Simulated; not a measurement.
# Energy profile

The step: C₂H₈Si (C[SiH2]C) + HF → C₂H₇FSi (C[SiH](C)F) + H₂; bonds formed: Si1–F7, H2–H6; bonds broken: Si1–H2, H6–F7 (atoms numbered as in the saddle structure below).

```json
{"atom": "Si1", "x (Å)": "0.1682", "y (Å)": "0.2767", "z (Å)": "0.4140"}
{"atom": "H2", "x (Å)": "1.6248", "y (Å)": "-0.5672", "z (Å)": "0.0418"}
{"atom": "C3", "x (Å)": "-0.5593", "y (Å)": "-1.4364", "z (Å)": "0.6940"}
{"atom": "C4", "x (Å)": "-0.5433", "y (Å)": "0.9699", "z (Å)": "-1.1553"}
{"atom": "H5", "x (Å)": "-0.1502", "y (Å)": "0.9877", "z (Å)": "1.6752"}
{"atom": "H6", "x (Å)": "1.9617", "y (Å)": "0.3308", "z (Å)": "0.1247"}
{"atom": "F7", "x (Å)": "1.7524", "y (Å)": "1.4884", "z (Å)": "0.3632"}
{"atom": "H8", "x (Å)": "-0.4481", "y (Å)": "-2.0842", "z (Å)": "-0.1789"}
{"atom": "H9", "x (Å)": "-1.6267", "y (Å)": "-1.3369", "z (Å)": "0.9170"}
{"atom": "H10", "x (Å)": "-0.0910", "y (Å)": "-1.9326", "z (Å)": "1.5477"}
{"atom": "H11", "x (Å)": "-0.2974", "y (Å)": "2.0249", "z (Å)": "-1.2743"}
{"atom": "H12", "x (Å)": "-0.1608", "y (Å)": "0.4263", "z (Å)": "-2.0226"}
{"atom": "H13", "x (Å)": "-1.6302", "y (Å)": "0.8526", "z (Å)": "-1.1469"}
```

Electronic energies by CCSD(T) at an estimated basis limit (MP2 extrapolated from triple and quadruple zeta, plus CCSD(T) − MP2 in triple zeta), on PBE0-D4/def2-TZVP structures; C2H9FSi, closed shell; no counterpoise correction. Program: an electronic-structure code. Basis: def2-TZVPP and def2-QZVPP. Cores are frozen in the correlated methods. Extrapolation: Hartree–Fock as exp(−7.88 √X), correlation as X^−2.97.

(1) Give the profile in eV, counted from the separated reactants. (Judge from chemistry; the value comes from the calculation.)

No T1 diagnostic of these runs exceeds 0.012.

## Answers

(1) By the calculation:
| point | eV |
| --- | --- |
| separated: C2H8Si (linked as [CH3][SiH2][CH3]; Si1, H2, C3, C4, H5, H8, H9, H10, H11, H12, H13; singlet) + HF (H6, F7; singlet) | 0.000 |
| start structure | -0.123 |
| saddle | 1.412 |
| end structure | -1.329 |
| separated: C2H7FSi (linked as [CH3][SiH]([CH3])[F]; Si1, C3, C4, H5, F7, H8, H9, H10, H11, H12, H13; singlet) + H2 (H2, H6; singlet) | -1.298 |

For scale, one of the runs: CCSD(T)/def2-TZVPP, 261 basis functions, launched by `dft run in.yaml --threads 4 --pin off --events-out ev --progress --plain --max-ram 9574MiB`. Time: 4 min of wall clock on 4 CPU threads of an Arm Neoverse N1; the host was shared. Peak host memory: 6.3 GiB.
